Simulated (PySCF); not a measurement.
Ligand series L-Cu-X. All species are isolated molecules in the gas phase. One relaxed conformer stands for each flexible species; it need not be the lowest. Multiplicities are imposed; where one is given, others were not computed.

Level of theory: PBE-D3(BJ)/def2-TZVP // TPSS-D3(BJ)/def2-SVP run with PySCF 2.14.0. All candidates: neutral, multiplicity 1. 

LUMO: -1.65 eV
HOMO: -4.63 eV
HOMO–LUMO gap: 2.98 eV

Name which member has these values.
A) [Cu(H2O)(CH3)]
B) [Cu(C2H4)(OH)]
C) [Cu(CO)(OH)]
D) [Cu(NH3)(CH3)]

A, [Cu(H2O)(CH3)]. The others give [Cu(C2H4)(OH)]: -2.50 eV, -5.59 eV, 3.10 eV; [Cu(NH3)(CH3)]: -1.19 eV, -4.39 eV, 3.20 eV; [Cu(CO)(OH)]: -3.20 eV, -5.93 eV, 2.72 eV
